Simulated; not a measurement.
Species: Cm2+. Configuration: [Rn] 5f7 6d0.5 7s0.5 (fractional occupations, a model configuration). Method: Dirac Kohn-Sham, PBE, spin-unpolarised, spherical densities, finite nucleus; open shells fill j = l - 1/2 first; Fermi nuclear charge, rms radius 5.8153 fm; computed with a radial shooting solver on a logarithmic mesh with Libxc functionals.

Radial electron density D(r) = 4 pi r^2 rho(r):

| r (bohr) | D(r) (e/bohr) |
|---|---|
| 0.002524 | 81.69 |
| 0.002939 | 93.77 |
| 0.003449 | 106.9 |
| 0.004015 | 119.2 |
| 0.004711 | 131.3 |
| 0.005529 | 141.4 |
| 0.006436 | 148.5 |
| 0.007553 | 152.3 |
| 0.008864 | 152.2 |
| 0.01032 | 148.6 |
| 0.01211 | 142.5 |
| 0.01421 | 136.3 |
| 0.01654 | 133.1 |
| 0.01941 | 135.4 |
| 0.02278 | 144.8 |
| 0.02652 | 159.1 |
| 0.03112 | 175.4 |
| 0.03652 | 186.3 |
| 0.04252 | 186.6 |
| 0.0499 | 175.8 |
| 0.05856 | 160.5 |
| 0.06817 | 152.4 |
| 0.08 | 158.1 |
| 0.09313 | 173.3 |
| 0.1093 | 184.1 |
| 0.1282 | 174.5 |
| 0.1493 | 148.1 |
| 0.1752 | 122.2 |
| 0.2056 | 117.5 |
| 0.2394 | 129.2 |
| 0.2809 | 135.0 |
| 0.3296 | 117.1 |
| 0.3837 | 85.89 |
| 0.4503 | 58.69 |
| 0.5285 | 47.39 |
| 0.6152 | 44.84 |
| 0.722 | 40.45 |
| 0.8472 | 32.11 |
| 0.9863 | 24.02 |
| 1.157 | 17.88 |
| 1.358 | 13.59 |
| 1.581 | 10.04 |
| 1.856 | 6.537 |
| 2.16 | 3.839 |
| 2.535 | 1.960 |
| 2.975 | 0.9409 |
| 3.463 | 0.4637 |
| 4.064 | 0.2142 |
| 4.769 | 0.08804 |
| 5.552 | 0.03075 |
| 6.516 | 0.007459 |
| 7.646 | 0.001227 |
| 8.901 | 0.0001456 |

D(r) has 4 maxima, at r = 0.00812, 0.0396, 0.111, 0.272 bohr, and minima at 0.0169, 0.0698, 0.196 bohr, inside which lie 2.09, 10.87, 30.29 electrons.

The calculation behind this took 0.23 s on one thread (processor not recorded).
